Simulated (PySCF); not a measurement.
Al(Cl)(Me)(OSiH3) (CH₆AlClOSi), SMILES [O]([SiH3])[Al]([CH3])[Cl]. Atoms are numbered in the order given.

```xyz
11

Al     0.4024     0.6839     0.0000
Cl    -1.4422     1.7118     0.0000
C      2.0759     1.6583     0.0000
H      2.9459     0.9836     0.0000
H      2.1439     2.3130    -0.8850
H      2.1439     2.3130     0.8850
O      0.3354    -1.0094     0.0000
Si    -0.1556    -2.5882     0.0000
H      0.3693    -3.2794    -1.2133
H      0.3693    -3.2794     1.2133
H     -1.6450    -2.6817     0.0000
```
Charge 0, spin multiplicity 1.

The structure is a stationary point at B3LYP-D3(BJ)/def2-SVP. The structure was generated by enumeration; whether it is a known compound was not checked. One conformer was computed; it need not be the lowest.

Two levels are set side by side: PBE/pcSseg-1 (PySCF) and KT2/pcSseg-1 (PySCF). GIAO shifts against H2O (¹⁷O), HCl (³⁵Cl), TMS (²⁹Si), TMS (¹H), TMS (¹³C) at the same level; non-relativistic, no solvent, atoms listed together averaged. Without spin–orbit terms, shifts of atoms bonded to Cl or Br come out too high at both levels. Differences are taken from unrounded values.

```csv
quantity,PBE
δ(³⁵Cl) of Cl2 (ppm),38.9
δ(¹³C) of C3 (ppm),-11.2
δ(¹⁷O) of O7 (ppm),67.3
δ(²⁹Si) of Si8 (ppm),-41.3
```

Q: These are the PBE values. What does KT2 give? (The exact figures need the calculation; the answer reports its results.)

A: 
```json
[
 {"quantity": "δ(³⁵Cl) of Cl2 (ppm)", "KT2": "42.6", "PBE minus KT2": "-3.7"},
 {"quantity": "δ(¹³C) of C3 (ppm)", "KT2": "-10.1", "PBE minus KT2": "-1.1"},
 {"quantity": "δ(¹⁷O) of O7 (ppm)", "KT2": "62.0", "PBE minus KT2": "5.3"},
 {"quantity": "δ(²⁹Si) of Si8 (ppm)", "KT2": "-37.0", "PBE minus KT2": "-4.3"}
]
```

Rough cost on one machine, each run with all the roots and properties that it gave: KT2 against PBE within a factor of 2.
